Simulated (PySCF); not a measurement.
Predicted microwave data (PBE0-D3(BJ)/def2-SVP geometry optimisation, gas phase (PySCF)) for one isomer of C4H17N3Si3:

| Item | Value |
| --- | --- |
| Rotational constants | A = 1418, B = 572.8, C = 464.5 MHz |
| Dipole components | \|μa\| = 1.10 D, \|μb\| = 0.04 D, \|μc\| = 0.55 D |
| Inertial defect | -150.45 u·Å² |
| κ | -0.77 |

**Question.** Which candidate fits, each taken in the one conformer that was computed?
A. `[CH3:1][C:2]([CH3:3])([CH3:4])[N:5]1[SiH2:6][NH:7][SiH2:8][NH:9][SiH2:10]1` with C2–N5–Si6–N7 -130°, N5–Si6–N7–Si8 -58°, Si6–N7–Si8–N9 18°, N7–Si8–N9–Si10 42°
B. `[CH3:1][C:2]([CH3:3])([CH3:4])[SiH:5]1[NH:6][SiH2:7][NH:8][SiH2:9][NH:10]1` with C2–Si5–N6–Si7 -164°, Si5–N6–Si7–N8 8°, N6–Si7–N8–Si9 39°, Si7–N8–Si9–N10 -39°
C. `[CH3:1][CH2:2][CH2:3][Si@@H:4]1[NH:5][SiH2:6][NH:7][Si@@H:8]([CH3:9])[NH:10]1` with C1–C2–C3–Si4 -65°, C2–C3–Si4–N5 -162°, C3–Si4–N5–Si6 -168°, Si4–N5–Si6–N7 9°, N5–Si6–N7–Si8 40°, Si6–N7–Si8–C9 -163°

**Answer.** B. It is CC(C)(C)[SiH]1N[SiH2]N[SiH2]N1, an asymmetric top, point group Cs. The candidates at the same level (rigid rotor, commonest isotopes):

```tsv
SMILES	A (MHz)	B (MHz)	C (MHz)	μa (D)	μb (D)	μc (D)	Δ (u·Å²)	point group	rotor
CCC[Si@@H]1N[SiH2]N[Si@@H](C)N1	1138	583.3	411.0	0.81	0.38	0.56	-80.66	C1	asymmetric top
CC(C)(C)N1[SiH2]N[SiH2]N[SiH2]1	1529	603.2	505.4	0.70	0.06	0.29	-168.51	C1	asymmetric top
CC(C)(C)[SiH]1N[SiH2]N[SiH2]N1	1418	572.8	464.5	1.10	0.04	0.55	-150.45	Cs	asymmetric top
```

`CC(C)(C)N1[SiH2]N[SiH2]N[SiH2]1` has C 9 % too high; `CCC[Si@@H]1N[SiH2]N[Si@@H](C)N1` has A 20 % too low. No structure here is proved a minimum.

Run times: 3 timed runs behind this (PBE0-D3(BJ)/def2-SVP geometry optimisation; inputs of 27 atoms) needed 15 to 26 min of wall time each, on one thread of various AMD EPYC, Arm Neoverse and Intel Xeon processors. The hosts were shared, so the times are rough.
